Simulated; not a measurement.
Er0.5+, configuration [Xe] 4f12.5 6s1 (fractional occupations, a model configuration).

Method: Dirac Kohn-Sham, BLYP, spin-unpolarised, spherical densities, point nucleus; open shells are shared between the two j in proportion to 2j + 1; computed with a radial shooting solver on a logarithmic mesh with Libxc functionals.

Energy parts (eV):
part                      energy
total                 -356481.90
kinetic                393563.31
electron-nucleus      -882123.21
Hartree                139703.99
exchange-correlation    -7626.00

Orbitals (lengths in bohr, moments of r in powers of bohr; r(90%) holds 90 % of the orbital's charge):
orbital,occ.,eigenvalue (eV),<1/r>,r(90%),<r^4>
1s1/2,2,-57315.18,77.59,0.0369,8.639e-07
2s1/2,2,-9622.817,18.66,0.134,0.0001337
2p1/2,2,-9165.281,18.63,0.118,0.00008185
2p3/2,4,-8248.006,16.15,0.128,0.0001117
3s1/2,2,-2155.221,6.827,0.330,0.005076
3p1/2,2,-1954.570,6.742,0.323,0.004556
3p3/2,4,-1761.925,6.110,0.342,0.005744
3d3/2,4,-1418.907,5.996,0.314,0.004038
3d5/2,6,-1376.801,5.841,0.319,0.004337
4s1/2,2,-424.4281,2.855,0.731,0.1241
4p1/2,2,-344.2923,2.746,0.754,0.1394
4p3/2,4,-300.9389,2.527,0.799,0.1767
4d3/2,4,-169.1368,2.304,0.870,0.2470
4d5/2,6,-161.2681,2.250,0.887,0.2670
4f5/2,5.35714,-3.5318,1.629,1.52,6.237
4f7/2,7.14286,-2.4835,1.591,1.60,10.41
5s1/2,2,-52.2506,1.058,1.83,4.891
5p1/2,2,-30.9170,0.9198,2.13,8.951
5p3/2,4,-25.7141,0.8393,2.32,12.54
6s1/2,1,-5.7486,0.3190,5.82,488.8

The highest occupied level is 4f7/2 at -2.483 eV. The density falls to 0.001 e/bohr^3 at r = 4.54 bohr.

Run time: the run behind this took 0.32 s of wall time on one thread (processor not recorded).
